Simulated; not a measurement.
Reaction (cleavage of the B–B bond): `CB(N)B(O)Cl` + CH₃SH → `CSB(O)Cl` + `CBN`

Gas-phase electronic energies from the program, PBE0-D4/def2-TZVP geometries. CCSD(T)/CBS adds triple-zeta CCSD(T) − MP2 to the extrapolated MP2 energy (def2 sets, frozen cores). This one scheme is used for every species. Functionals use def2-TZVPP. B3LYP here is the variant with VWN-RPA as its local correlation; programs differ in this. One conformer a species, not always the lowest.

```json
{"level": "B2PLYP", "ΔE (kJ/mol)": "-87.2"}
{"level": "B3LYP", "ΔE (kJ/mol)": "-84.7"}
{"level": "SCS-MP2/def2-TZVPP", "ΔE (kJ/mol)": "-88.2"}
{"level": "SCS-MP2/def2-QZVPP", "ΔE (kJ/mol)": "-88.7"}
```

Q: What does CCSD(T)/CBS give? (An estimate is asked.)

A: The calculation gave: -84.0 kJ/mol. The listed levels differ from it by -3.2, -0.7, -4.2, -4.7 kJ/mol.

Largest T1 diagnostic among the species: 0.013.

CCSD(T)/CBS has its own doubt, a few kJ/mol and more with outer-core shells, so smaller differences from it don't rank the levels.

Wall times of runs on species here: PBE0-D4/def2-TZVP vibrational analysis (3 runs), 7.5 s to 3.6 min each. They ran on 2 to 4 threads of Intel Xeon 6975P-C (where recorded). Some shared hosts; development build.
